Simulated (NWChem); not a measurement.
System: InH2OClF2; SMILES of its parts O.[In]([F])([Cl])[F]

NWChem input:

```
start job
memory heap 200 mb stack 900 mb global 1100 mb
geometry units angstroms noautoz
  In     0.197222    -0.061430     0.058873
  F      0.650585    -1.061979    -1.629045
  F      0.922871    -0.928667     1.675424
  Cl    -0.490304     2.166568    -0.035706
  O     -1.443350    -1.669606    -0.232545
  H     -0.902558    -1.931234    -1.029524
  H     -1.271965    -2.370349     0.430737
end
basis spherical
  In library def2-svp
  F library def2-svp
  Cl library def2-svp
  O library def2-svp
  H library def2-svp
end
ecp
  In library def2-ecp
end
dft
  xc becke97-2
  iterations 150
  mulliken
end
task dft energy
```

All runs use the structure optimised with PBE-D3(BJ)/def2-SVP. def2 effective core potentials on In; no spin-orbit coupling.

Task: Give the results of this calculation. (B97-2/def2-SVP with def2 effective core potentials on In.) Quantities: energy (Ha); highest occupied level (eV); orbital gap (eV); dipole (D).

Result: The energy (Ha) is -926.37 and the highest occupied level (eV) is -8.98. The orbital gap (eV) is 6.39 and the dipole (D) is 2.52.
